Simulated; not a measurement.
Results of a calculation; reference values are marked as such.
All-electron atom: Ra+ in [Rn] 7s1. Level of theory: non-relativistic Kohn-Sham, PBE, spin-unpolarised, spherical densities, point nucleus; relativity is left out, which matters for an element this heavy (a radial shooting solver on a logarithmic mesh with Libxc functionals).

Radial electron density D(r) = 4 pi r^2 rho(r):

| r (bohr) | D(r) (e/bohr) |
|---|---|
| 0.0006727 | 2.481 |
| 0.0009338 | 4.566 |
| 0.001296 | 8.254 |
| 0.001799 | 14.56 |
| 0.002498 | 24.82 |
| 0.003468 | 40.34 |
| 0.004814 | 61.43 |
| 0.006736 | 86.19 |
| 0.009351 | 106.4 |
| 0.01298 | 114.0 |
| 0.01802 | 108.3 |
| 0.02502 | 107.1 |
| 0.03473 | 131.1 |
| 0.04821 | 160.3 |
| 0.06746 | 151.1 |
| 0.09364 | 137.7 |
| 0.13 | 155.6 |
| 0.1805 | 124.8 |
| 0.2505 | 99.02 |
| 0.3477 | 110.7 |
| 0.4827 | 59.75 |
| 0.6755 | 33.31 |
| 0.9377 | 25.80 |
| 1.302 | 10.92 |
| 1.807 | 6.574 |
| 2.509 | 3.227 |
| 3.482 | 0.8415 |
| 4.834 | 0.3094 |
| 6.765 | 0.08955 |
| 9.391 | 0.007927 |
| 13.04 | 0.0001285 |

D(r) has 4 maxima, at r = 0.0129, 0.0531, 0.133, 0.324 bohr, and minima at 0.0220, 0.0885, 0.237 bohr, inside which lie 1.91, 11.43, 30.80 electrons.

Time and hardware: the run behind this needed 0.11 s (wall time) on one thread (processor not recorded).
